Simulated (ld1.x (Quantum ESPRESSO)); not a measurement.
# Pseudopotential generation for As (Z = 33): RRKJ, Wu–Cohen, fully relativistic.

| Property | Result |
| --- | --- |
| Element | As (Z = 33) |
| Generator | ld1.x (Quantum ESPRESSO) 7.5 |
| Type | norm-conserving RRKJ (Kleinman–Bylander form) |
| Functional | Wu–Cohen |
| Relativity | fully relativistic |
| Frozen core | [Ar] |
| Valence charge | 15 |
| Reference configuration | 3d10 4s2 4p2.5 (charge +0.5) |
| Partial waves | 4p (bound): rc 2.10 bohr; 3d (bound): rc 1.15 bohr; 4s (bound): rc 1.55 bohr |
| Local potential | the s channel |
| Core correction | none |
| rho0 | 0.001 |

Open shells are filled in proportion to 2j + 1 (rel_dist='average').

All-electron outer shells of the reference configuration (Wu–Cohen, scalar-relativistic, ld1.x):

```
shell  level (eV)  outermost node (bohr)  outermost maximum (bohr)
   3p     -138.18                   0.22                      0.52
   3d      -45.27                      –                      0.47
   4s      -18.79                   0.73                      1.59
   4p       -9.11                   0.78                      1.95
```

Problem. Does the generator finish with these settings?

Solution. Yes, a potential is produced and its reference levels are reproduced.

Problem. Estimate the cutoffs (Ry, on a coarse ladder) from which the occupation-weighted sum of valence levels, in a spherical-Bessel basis at the reference potential, stays within 10 and 1 mRy of its value at 400 Ry.

Solution. 180 Ry and 260 Ry.

Problem. What does a ghost test show?

Solution. No extra level below or beside the all-electron valence levels (p1/2, p3/2, d3/2, d5/2, s, f tested).

Problem. Which valence shell sets the plane-wave cutoff?

Solution. 3d: its level needs 180 Ry to come within 1 mRy, against 45 Ry for 4s.

Problem. Tests: 3d10 4s2 4p3; 3d10 4s2 4p2; 3d10 4s2 4p1; 3d10 4s2 4p0; 3d10 4s1 4p4; 3d9 4s2 4p4; 3d10 4s2 4p3.3. Which has the largest error in its energy relative to the reference configuration, and how large is it?

Solution. 3d9 4s2 4p4, with -659 meV (all-electron minus pseudo) on +36.52 eV.

Time and hardware: the run behind this took 1.7 s of wall time on one thread (processor not recorded).
